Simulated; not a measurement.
The gradient vanishes at this geometry of [LaH4]− (point group C4v).

```xyz
5

La     0.0000     0.0000     0.7080
H      2.0247     0.0000    -0.1770
H      0.0000     2.0247    -0.1770
H     -2.0247     0.0000    -0.1770
H      0.0000    -2.0247    -0.1770
```
Charge -1, spin multiplicity 1.

Minimum or saddle, according to PBE-D3(BJ)/def2-TZVPD with def2 ECPs, restricted as run?

Minimum. Vibrational wavenumbers (cm⁻¹): 114, 309, 309, 458, 602, 1094, 1113, 1113, 1244. The finite-difference Hessian keeps the D3 coordination weights fixed. Another start of this set ends 29.3 kcal/mol lower at this level (tetrahedral; that end against this one: sorted bond angles differing by up to 29°; Td). Spin–orbit coupling is left out, which matters for heavy atoms.
